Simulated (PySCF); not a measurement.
Two species compared at the same levels of theory.

First species: C6H11F3.
Geometry (PBE0-D3(BJ)/def2-SVP, Å), atoms numbered from 1 in this order:
```xyz
20
C6H11F3 angstrom
C     -1.781   -0.307   -0.638
C     -0.457    0.069    0.032
C     -0.291    1.590    0.030
C     -0.528   -0.433    1.470
F      0.595   -0.083    2.188
C      0.670   -0.636   -0.742
C      2.094   -0.461   -0.270
F      2.506    0.822   -0.431
F      2.897   -1.234   -1.045
H     -1.943   -1.396   -0.639
H     -1.790    0.033   -1.685
H     -2.634    0.166   -0.126
H      0.598    1.899    0.593
H     -1.173    2.069    0.484
H     -0.189    1.969   -0.998
H     -0.624   -1.533    1.496
H     -1.403    0.006    1.979
H      0.479   -1.722   -0.749
H      0.654   -0.308   -1.795
H      2.258   -0.740    0.781
```

Second species: C₆H₁₄OSi.
SMILES: `COC[C@H]1CC[SiH2]C1`

Levels: CAM-B3LYP/def2-SVPD for HOMO energy, LUMO energy, HOMO–LUMO gap and static isotropic polarisability; TDDFT CAM-B3LYP/def2-SVPD for lowest singlet excitation; TDA CAM-B3LYP/def2-SVPD for lowest triplet excitation (Tamm–Dancoff); ΔSCF CAM-B3LYP/def2-SVPD for vertical ionisation energy. Geometries: PBE0-D3(BJ)/def2-SVP. All species are isolated and taken at one optimised geometry, non-relativistic unless stated; the electronic structure was computed with PySCF and density fitting.

Dipoles, sizes and rotational constants follow the conformer. The torsions of the flexible species, by atom-mapped SMILES:
- `[CH3:1][C:2]([CH3:3])([CH2:4][F:5])[CH2:6][CH:7]([F:8])[F:9]`: C1–C2–C4–F5 -177°, C1–C2–C6–C7 -179°, C2–C6–C7–F8 -67°

The conformers of `COC[C@H]1CC[SiH2]C1` aren't listed.

```csv
property,column X,column Y
HOMO energy,-8.90 eV,-10.65 eV
LUMO energy,1.28 eV,1.07 eV
HOMO–LUMO gap,10.18 eV,11.72 eV
lowest singlet excitation,7.18 eV,8.93 eV
lowest triplet excitation (Tamm–Dancoff),7.00 eV,8.73 eV
static isotropic polarisability,102.4 au,75.3 au
vertical ionisation energy,9.69 eV,11.41 eV
```

(1) Which column belongs to which species?

(2) How does each property change from the first species to the second?

## Answers

(1) Column X is the second species and column Y the first. The first has 20 atoms and 74 electrons, the second 22 and 72.

(2) HOMO energy +1.75 eV; LUMO energy +0.21 eV; HOMO–LUMO gap -1.54 eV; lowest singlet excitation -1.75 eV; lowest triplet excitation (Tamm–Dancoff) -1.73 eV; static isotropic polarisability +27.1 au; vertical ionisation energy -1.72 eV.

On the first: The ΔSCF ionisation energy exceeds −ε(HOMO) by 0.76 eV with CAM-B3LYP. The vertical singlet–triplet gap S1 − T1 is 0.20 eV (TDDFT singlet less Tamm–Dancoff triplet; S1: HOMO→LUMO, weight 0.69; T1: HOMO→LUMO, weight 0.57).

On the second: S1 lies 3.00 eV below the HOMO–LUMO gap; its leading configuration is HOMO→LUMO, weight 0.51. The principal polarisabilities are 87.6, 96.5 and 123.2 au; their mean is the isotropic value.

Of two timed runs behind this (TDDFT CAM-B3LYP/def2-SVPD; inputs of 20 to 22 atoms), the shorter needed 19 min of wall time and the longer 20 min, on one thread of Arm Neoverse N1. The hosts were shared, so the times are rough.
